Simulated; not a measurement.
Worked example: the step energy

An elementary step of C3H10Si, closed shell (C₃H₁₀Si (C[SiH](C)C) → C₂H₆Si (C=[SiH]C) + CH₄; Si–C, C–H broken or loosened, C–H formed or tightened). “Start” and “end” are the PBE0-D4/def2-TZVP structures reached by relaxing down either side of its saddle point, with the molecules still in contact.

Computed with an electronic-structure code (basis: def2-TZVPP and def2-QZVPP); correlated methods freeze the cores.

Energies in eV:

| quantity | end | start |
| --- | --- | --- |
| Hartree–Fock, triple zeta (X = 3) | -11112.13430 | -11114.41198 |
| Hartree–Fock, quadruple zeta (X = 4) | -11112.54536 | -11114.81910 |
| MP2 correlation, X = 3 | -18.26220 | -18.23732 |
| MP2 correlation, X = 4 | -19.41407 | -19.40393 |
| CCSD(T) correlation, X = 3 | -20.63566 | -20.53208 |

Problem. Work out the step energy at the basis limit: extrapolate Hartree–Fock as E(X) = E∞ + A exp(−7.88 √X) and the MP2 correlation as E(X) = E∞ + B X^−2.97 (the exponents that Neese and Valeev fitted for def2-TZVPP and QZVPP), then add CCSD(T) − MP2 in triple zeta.

Solution. Each step is linear, so take the differences first (end − start): Hartree–Fock 2.27768 (X = 3) and 2.27374 (X = 4); MP2 correlation -0.02488 and -0.01014; CCSD(T) correlation -0.10358.
Two points give E∞ = E(4) + w [E(4) − E(3)], with w = 1/(exp(7.88 (2 − √3)) − 1) = 0.1377 for Hartree–Fock and w = 1/((4/3)^2.97 − 1) = 0.7407 for the correlation.
Hartree–Fock: 2.27374 + 0.1377 × (-0.00394) = 2.2732 eV.
MP2 correlation: -0.01014 + 0.7407 × 0.01474 = 0.0008 eV.
CCSD(T) − MP2: -0.10358 − (-0.02488) = -0.0787 eV.
Sum: 2.2732 + 0.0008 + (-0.0787) = 2.1953 eV, or 50.62 kcal/mol. Plain CCSD(T) in triple zeta gives 2.1741 eV, so the larger basis shifts the result by 0.0212 eV.

The T1 diagnostic stays at or below 0.012. The restricted Hartree–Fock reference is unstable towards an unrestricted one at one or more of these structures.

For scale, one of the runs: CCSD(T)/def2-TZVPP, 275 basis functions, launched by `dft run in.yaml --threads 4 --pin off --events-out ev --progress --plain --max-ram 9574MiB`. The run took 2.7 min on 4 CPU threads of an Arm Neoverse V1 (shared host), with 7.4 GiB of host memory at its peak.
